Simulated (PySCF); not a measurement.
Complete the table, then read it.

| no. | species (SMILES) | atoms | electrons | dipole moment (D) | HOMO energy (eV) | LUMO energy (eV) | smallest rotational constant (GHz) |
| --- | --- | --- | --- | --- | --- | --- | --- |
| 1 | CC(=O)CPC(C)C | 21 | 72 | 2.77 | -7.14 | -0.49 | 0.751 |
| 2 | C1=C[C@H]2C[C@H](C2)[SiH2]1 | 17 | 60 | 0.81 | -7.28 | -0.23 | 1.913 |
| 3 | CCCPCC(C)=O | 21 | 72 | ? | -6.87 | -0.60 | 0.758 |
| 4 | CS(=O)(=O)c1coc(F)n1 | 14 | 84 | 2.74 | -7.97 | -1.05 | 0.646 |
| 5 | CP(CO)C1CCC1 | 21 | 72 | 1.17 | ? | 0.69 | 0.907 |
| 6 | CC(=S)[C@@H]1OC=C[Si@H]1C | 19 | 84 | 3.18 | -6.27 | -1.80 | 0.703 |
| 7 | C[P@@H](=O)C1CCCC1 | 21 | 72 | 3.96 | ? | 1.02 | 1.080 |
| 8 | COCCPC1CC1 | 21 | 72 | ? | -6.54 | 1.13 | 0.677 |
| 9 | CO/C=P/C(C)(C)C | 21 | 72 | 2.95 | -6.14 | -1.02 | 0.804 |

Levels: PBE0/pcSseg-1 for dipole moment, HOMO energy and LUMO energy; GFN2-xTB for smallest rotational constant. Geometries: GFN2-xTB. Species are written as SMILES; each is one conformer at its optimised geometry, gas phase, non-relativistic unless stated. Electronic properties by PySCF.

Dipoles, sizes and rotational constants follow the conformer. The torsions of the flexible species, by atom-mapped SMILES:
- `[CH3:1][C:2](=[O:3])[CH2:4][PH:5][CH:6]([CH3:7])[CH3:8]`: C1–C2–C4–P5 -77°, C2–C4–P5–C6 -153°, C4–P5–C6–C7 165°
- `[CH3:1][CH2:2][CH2:3][PH:4][CH2:5][C:6]([CH3:7])=[O:8]`: C1–C2–C3–P4 178°, C2–C3–P4–C5 174°, C3–P4–C5–C6 -53°, P4–C5–C6–C7 120°
- `[CH3:1][S:2](=[O:3])(=[O:4])[c:5]1[cH:6][o:7][c:8]([F:9])[n:10]1`: C1–S2–C5–C6 165°
- `[CH3:1][P:2]([CH2:3][OH:4])[CH:5]1[CH2:6][CH2:7][CH2:8]1`: C1–P2–C3–O4 172°, C1–P2–C5–C6 -179°, H–O4–C3–P2 58°
- `[CH3:1][C:2](=[S:3])[C@@H:4]1[O:5][CH:6]=[CH:7][Si@H:8]1[CH3:9]`: C1–C2–C4–O5 26°
- `[CH3:1][O:2][CH2:3][CH2:4][PH:5][CH:6]1[CH2:7][CH2:8]1`: C1–O2–C3–C4 -175°, O2–C3–C4–P5 35°, C3–C4–P5–C6 179°, C4–P5–C6–C7 -96°
- `[CH3:1][O:2]/[CH:3]=[P:4]/[C:5]([CH3:6])([CH3:7])[CH3:8]`: C1–O2–C3–P4 180°, C3–P4–C5–C6 -62°

The conformers of `C1=C[C@H]2C[C@H](C2)[SiH2]1` and `C[P@@H](=O)C1CCCC1` aren't listed.

What is the dipole moment in row 3?

2.67 D.

What is the HOMO energy in row 5?

-6.66 eV.

Row 7: the HOMO energy?

-7.50 eV.

What is the dipole moment in row 8?

1.85 D.

In the completed table, which rows hold the lowest and the highest LUMO energy, and what is the mean?

Row 6 the lowest (-1.80 eV), row 8 the highest (1.13 eV); the mean over the 9 rows is -0.26 eV.

In the completed table, which rows hold the lowest and the highest smallest rotational constant, and what is the mean?

Row 4 the lowest (0.646 GHz), row 2 the highest (1.913 GHz); the mean over the 9 rows is 0.915 GHz.

What is the HOMO–LUMO gap, row by row?

row 1: 6.65, row 2: 7.05, row 3: 6.27, row 4: 6.92, row 5: 7.35, row 6: 4.47, row 7: 8.52, row 8: 7.67, row 9: 5.12 eV.

Timing: 9 timed runs behind this (PBE0/pcSseg-1 NMR shielding; inputs of 14 to 21 atoms) took 32 s to 3 min of wall time each (median 65 s), on one thread of various AMD EPYC, Arm Neoverse and Intel Xeon processors (where recorded). Some hosts were shared, so the times are rough.
